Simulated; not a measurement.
Species: No+. Configuration: [Rn] 5f14 7s1.

Calculated with a radial shooting solver on a logarithmic mesh with Libxc functionals: non-relativistic Kohn-Sham, PBE, spin-polarised, spherical densities, point nucleus; open shells are filled with parallel spins first (spin-orbit coupling, left out, can overturn this in heavy ions); relativity is left out, which matters for an element this heavy.

Energy parts (eV):
| part | energy |
|---|---|
| total | -892380.65 |
| kinetic | 892218.49 |
| electron-nucleus | -2117862.23 |
| Hartree | 347324.17 |
| exchange-correlation | -14061.08 |

Orbitals (lengths in bohr, moments of r in powers of bohr):
| orbital | occ. | eigenvalue (eV) | <r> |
|---|---|---|---|
| 1s up | 1 | -124464.6 | 0.01481 |
| 1s down | 1 | -124464.6 | 0.01481 |
| 2s up | 1 | -22038.41 | 0.06176 |
| 2s down | 1 | -22038.41 | 0.06176 |
| 2p up | 3 | -21397.51 | 0.05201 |
| 2p down | 3 | -21397.51 | 0.05201 |
| 3s up | 1 | -5738.021 | 0.1525 |
| 3s down | 1 | -5738.020 | 0.1525 |
| 3p up | 3 | -5417.091 | 0.1443 |
| 3p down | 3 | -5417.090 | 0.1443 |
| 3d up | 5 | -4817.344 | 0.1245 |
| 3d down | 5 | -4817.343 | 0.1245 |
| 4s up | 1 | -1520.798 | 0.3196 |
| 4s down | 1 | -1520.794 | 0.3196 |
| 4p up | 3 | -1367.081 | 0.3173 |
| 4p down | 3 | -1367.076 | 0.3173 |
| 4d up | 5 | -1078.963 | 0.3100 |
| 4d down | 5 | -1078.959 | 0.3100 |
| 4f up | 7 | -675.2664 | 0.2905 |
| 4f down | 7 | -675.2632 | 0.2905 |
| 5s up | 1 | -332.8920 | 0.6426 |
| 5s down | 1 | -332.8870 | 0.6426 |
| 5p up | 3 | -269.4742 | 0.6641 |
| 5p down | 3 | -269.4686 | 0.6641 |
| 5d up | 5 | -156.4169 | 0.7213 |
| 5d down | 5 | -156.4086 | 0.7213 |
| 6s up | 1 | -46.4204 | 1.486 |
| 6s down | 1 | -46.3507 | 1.484 |
| 6p up | 3 | -29.5493 | 1.689 |
| 6p down | 3 | -29.4329 | 1.683 |
| 5f up | 7 | -21.7742 | 0.9711 |
| 5f down | 7 | -21.7476 | 0.9699 |
| 7s up | 1 | -8.2650 | 4.098 |

The highest occupied level is 7s up at -8.265 eV. Spin moment in Bohr magnetons: 1.

Timing: the run behind this took 0.25 s of wall time on one thread (processor not recorded).
